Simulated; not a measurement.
Reactions of `[SiH3][SiH2]Cl`.

Computed with an electronic-structure code on PBE0-D4/def2-TZVP structures; ΔE is electronic, products minus reactants. CCSD(T)/CBS is the MP2 limit (def2-TZVPP, def2-QZVPP) plus CCSD(T) − MP2 in def2-TZVPP, frozen cores. This one scheme is used for every species, atoms too. DFT in def2-TZVPP. Open shells (•) are unrestricted, without spin–orbit coupling. Spin–orbit coupling would lower the free atoms: a little for Cl, F. Elements past krypton have def2 core potentials. For Te, Zr outer-core shells are correlated without core-valence functions, so the limit isn't a true one: a few kJ/mol of doubt a bond, and 10 to 20 or more in all where bonds break to atoms. Each species was taken in one conformer, which may not be the lowest.

```csv
reaction,ωB97X-V (eV),PBE-D4 (eV),MP2/CBS(def2) (eV)
`[SiH3][SiH2]Cl` + Cl• → `[SiH2][SiH2]Cl`• + HCl,-0.52,-0.79,-0.71
`[SiH3][SiH2]Cl` + `[CH3][AlH][OH]` → `[CH3][AlH][O][SiH2][SiH3]` + HCl,-0.10,-0.03,-0.07
`[SiH3][SiH2]Cl` + `OBS` → `[SiH3]OBS` + `[SiH3]Cl`,-0.83,-0.59,-0.95
`[SiH3][SiH2]Cl` + `N=C(F)O[SiH3]` → `N=C([SiH3])O[SiH3]` + `F[SiH2]Cl`,-1.82,-1.67,-2.16
`[SiH3][SiH2]Cl` + F• → `[SiH2][SiH2]Cl`• + H–F,-1.89,-2.29,-2.38
`[SiH3][SiH2]Cl` + CH₃OH → `O[SiH2][SiH2]Cl` + CH₄,-1.85,-1.81,-2.02
`[SiH3][SiH2]Cl` + H₂Te → `[SiH3][SiH2][TeH]` + HCl,0.34,0.23,0.21
`[SiH3][SiH2]Cl` → SiH₄ + `[SiH]Cl`,2.12,2.06,2.14
`[SiH3][SiH2]Cl` + `C[O][Zr]([OH])([OH])[SH]` → `CO[SiH2][SiH3]` + `[OH][Zr]([OH])([SH])[Cl]`,-0.19,-0.14,-0.18
`[SiH3][SiH2]Cl` + `C=CNC` → `CN[SiH]([SiH3])Cl` + ethylene,-0.92,-0.82,-1.04
```

Question: Give the CCSD(T)/CBS values in the same order. (Estimate.)

Answer: Computed: -0.59, -0.11, -0.87, -2.02, -2.09, -1.92, 0.25, 2.01, -0.19, -1.03 eV.

Largest T1 diagnostic: 0.017, for `[OH][Zr]([OH])([SH])[Cl]`.

Wall times of runs on species here (2 to 14 atoms): PBE-D4/def2-TZVPP single point (25 runs), 0.2 to 8.5 s each on 2 to 4 threads; PBE0-D4/def2-TZVP vibrational analysis (22 runs), 1.2 s to 6.6 min each on 2 to 4 threads, plus one NVIDIA H100 GPU for one of the runs. They ran on various AMD EPYC, Arm Neoverse and Intel Xeon processors (where recorded). Some hosts and some GPUs were shared, and the program was a development build.
